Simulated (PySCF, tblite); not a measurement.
Isomers of C6H10OSi. Method: GFN2-xTB as coded in tblite; computed harmonic values from a numerical Hessian at the method's own geometry, unscaled. This tight-binding method is rough: wavenumbers can miss measured ones by several per cent, in bad cases by 10 to 20. Modes of hydrogen on silicon can be 10 to 20 % off. One conformer each.

Electronic energies: PBE0/pcSseg-1 single points on the GFN2-xTB geometries (PySCF, gas phase).

```json
{"SMILES": "C(=C1\\C[SiH2]1)/C1COC1", "electronic energy, lowest = 0 (kJ/mol)": "206.7"}
{"SMILES": "C=CCC(=C=O)[SiH2]C", "electronic energy, lowest = 0 (kJ/mol)": "0.0"}
{"SMILES": "C=CO/C=C/C(=C)[SiH3]", "electronic energy, lowest = 0 (kJ/mol)": "128.3"}
{"SMILES": "CCC[Si@@H]1C=CC1=O", "electronic energy, lowest = 0 (kJ/mol)": "4.4"}
{"SMILES": "C(=C1CC1)[SiH]1COC1", "electronic energy, lowest = 0 (kJ/mol)": "181.0"}
{"SMILES": "C(=C1CC1)[C@H]1CO[SiH2]1", "electronic energy, lowest = 0 (kJ/mol)": "70.1"}
```

How do GFN2-xTB zero-point energies change the relative energies?

| SMILES | ZPE (kJ/mol) | of it from modes above 1550 cm⁻¹ | electronic (kJ/mol) | with ZPE, lowest = 0 (kJ/mol) | lowest mode (cm⁻¹) | rings |
| --- | --- | --- | --- | --- | --- | --- |
| C=CCC(=C=O)[SiH2]C | 358.1 | 195.8 | 0.0 | 0.0 | 18 | 0 |
| CCC[Si@@H]1C=CC1=O | 371.2 | 195.6 | 4.4 | 17.4 | 32 | 1 |
| C(=C1CC1)[C@H]1CO[SiH2]1 | 368.1 | 183.7 | 70.1 | 80.1 | 42 | 2 |
| C=CO/C=C/C(=C)[SiH3] | 349.6 | 199.0 | 128.3 | 119.7 | 64 | 0 |
| C(=C1CC1)[SiH]1COC1 | 367.0 | 185.7 | 181.0 | 189.8 | 29 | 2 |
| C(=C1\C[SiH2]1)/C1COC1 | 364.5 | 180.9 | 206.7 | 213.1 | 39 | 2 |

The zero-point energies span 21.6 kJ/mol, from `C=CO/C=C/C(=C)[SiH3]` to `CCC[Si@@H]1C=CC1=O`. The order is unchanged.

And how do the electronic energies of GFN2-xTB itself compare?

`C=CCC(=C=O)[SiH2]C` 78.9; `CCC[Si@@H]1C=CC1=O` 138.1; `C(=C1CC1)[C@H]1CO[SiH2]1` 0.0; `C=CO/C=C/C(=C)[SiH3]` 129.2; `C(=C1CC1)[SiH]1COC1` 205.9; `C(=C1\C[SiH2]1)/C1COC1` 202.9 kJ/mol, lowest = 0. Against the energies above, taken from the same isomer `C=CCC(=C=O)[SiH2]C`, the largest difference is 149.0 kJ/mol.

What do entropy and thermal enthalpy add at 298.15 K and 1 bar (rigid rotor, harmonic oscillator, one conformer each)?

```json
{"SMILES": "CCC[Si@@H]1C=CC1=O", "point group": "C1", "symmetry number": "1", "S (J/(mol K))": "412.1", "H − H(0) (kJ/mol)": "28.33", "ZPE + H − H(0) − TS (kJ/mol)": "276.6"}
{"SMILES": "C(=C1CC1)[C@H]1CO[SiH2]1", "point group": "C1", "symmetry number": "1", "S (J/(mol K))": "391.4", "H − H(0) (kJ/mol)": "26.00", "ZPE + H − H(0) − TS (kJ/mol)": "277.4"}
{"SMILES": "C=CO/C=C/C(=C)[SiH3]", "point group": "Cs", "symmetry number": "1", "S (J/(mol K))": "419.5", "H − H(0) (kJ/mol)": "30.13", "ZPE + H − H(0) − TS (kJ/mol)": "254.7"}
{"SMILES": "C(=C1CC1)[SiH]1COC1", "point group": "Cs", "symmetry number": "1", "S (J/(mol K))": "408.9", "H − H(0) (kJ/mol)": "27.48", "ZPE + H − H(0) − TS (kJ/mol)": "272.5"}
{"SMILES": "C(=C1\\C[SiH2]1)/C1COC1", "point group": "Cs", "symmetry number": "1", "S (J/(mol K))": "398.6", "H − H(0) (kJ/mol)": "26.67", "ZPE + H − H(0) − TS (kJ/mol)": "272.4"}
```

Not tabulated: `C=CCC(=C=O)[SiH2]C` (lowest mode only 18 cm⁻¹).

Wall time of the runs with 18 atoms in the input: PBE0/pcSseg-1 NMR shielding in PySCF (6 runs), 59 to 73 s each. They ran on one thread of Arm Neoverse N1. The hosts were shared with other jobs, which can slow a run.
